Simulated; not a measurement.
Results of a calculation; reference values are marked as such.
Ac2+, configuration [Rn] 7s1.

Level of theory: Dirac Kohn-Sham, PBE, spin-unpolarised, spherical densities, finite nucleus; Fermi nuclear charge, rms radius 5.6697 fm (a radial shooting solver on a logarithmic mesh with Libxc functionals).

Energy parts (hartree):
| part | energy |
|---|---|
| total | -25772.8373 |
| kinetic | 31001.3616 |
| electron-nucleus | -65965.4516 |
| Hartree | 9641.2134 |
| exchange-correlation | -449.9607 |

Orbitals (lengths in bohr, moments of r in powers of bohr; <r^-3> diverges for s and p1/2; r(max) is where P^2 peaks):
| orbital | occ. | eigenvalue (hartree) | <r> | r(max) | <r^-3> | <r^4> | small-component weight |
|---|---|---|---|---|---|---|---|
| 1s1/2 | 2 | -3923.766 | 0.01434 | 0.008617 | - | 2.337e-07 | 1.18e-01 |
| 2s1/2 | 2 | -724.0780 | 0.05946 | 0.05105 | - | 0.00003224 | 2.76e-02 |
| 2p1/2 | 2 | -698.0287 | 0.04833 | 0.03672 | - | 0.00001859 | 2.77e-02 |
| 2p3/2 | 4 | -578.6132 | 0.05815 | 0.04527 | 31330 | 0.00003335 | 2.38e-02 |
| 3s1/2 | 2 | -180.9178 | 0.1547 | 0.1439 | - | 0.001150 | 9.42e-03 |
| 3p1/2 | 2 | -168.9602 | 0.1455 | 0.1334 | - | 0.0009800 | 9.38e-03 |
| 3p3/2 | 4 | -141.6942 | 0.1632 | 0.1504 | 7660 | 0.001502 | 8.22e-03 |
| 3d3/2 | 4 | -122.3147 | 0.1410 | 0.1160 | 1358 | 0.0009602 | 8.11e-03 |
| 3d5/2 | 6 | -116.6885 | 0.1463 | 0.1206 | 1065 | 0.001087 | 7.81e-03 |
| 4s1/2 | 2 | -45.33009 | 0.3376 | 0.3210 | - | 0.02383 | 3.37e-03 |
| 4p1/2 | 2 | -39.97492 | 0.3365 | 0.3172 | - | 0.02448 | 3.27e-03 |
| 4p3/2 | 4 | -32.99083 | 0.3724 | 0.3507 | 1980 | 0.03630 | 2.82e-03 |
| 4d3/2 | 4 | -24.33767 | 0.3710 | 0.3393 | 326.3 | 0.03908 | 2.61e-03 |
| 4d5/2 | 6 | -23.04259 | 0.3819 | 0.3491 | 249.2 | 0.04368 | 2.50e-03 |
| 4f5/2 | 6 | -11.70460 | 0.3761 | 0.3000 | 59.82 | 0.05057 | 2.16e-03 |
| 4f7/2 | 8 | -11.37842 | 0.3817 | 0.3043 | 56.21 | 0.05345 | 2.11e-03 |
| 5s1/2 | 2 | -10.11974 | 0.7151 | 0.6753 | - | 0.4605 | 1.03e-03 |
| 5p1/2 | 2 | -8.10108 | 0.7480 | 0.6978 | - | 0.5670 | 9.45e-04 |
| 5p3/2 | 4 | -6.53483 | 0.8279 | 0.7699 | 441.9 | 0.8517 | 7.96e-04 |
| 5d3/2 | 4 | -3.58256 | 0.9446 | 0.8438 | 58.20 | 1.575 | 6.11e-04 |
| 5d5/2 | 6 | -3.35565 | 0.9741 | 0.8683 | 43.85 | 1.785 | 5.79e-04 |
| 6s1/2 | 2 | -1.99332 | 1.597 | 1.465 | - | 11.57 | 2.44e-04 |
| 6p1/2 | 2 | -1.42897 | 1.790 | 1.609 | - | 18.93 | 1.93e-04 |
| 6p3/2 | 4 | -1.17513 | 2.007 | 1.798 | 69.91 | 30.02 | 1.55e-04 |
| 7s1/2 | 1 | -0.53769 | 3.710 | 3.409 | - | 329.9 | 4.98e-05 |

The highest occupied level is 7s1/2 at -14.631 eV. Summed over all electrons, <r^2> = 67.92 bohr^2, which gives a Langevin (diamagnetic) susceptibility term of -53.8 x 10^-6 cm^3/mol. For comparison, the ionisation energy in NIST's Atomic Spectra Database is 17.44 eV (semi-empirical). In exact Kohn-Sham theory the highest level is minus the ionisation energy, but local and semilocal functionals leave it too shallow, through self-interaction and a potential that decays too fast; potentials with the right tail come closer.

Beside tabulated values, note that spin-unpolarised runs miss the spin-polarisation part of the exchange energy of open shells.

The run behind this took 0.18 s of wall time on one thread (processor not recorded).
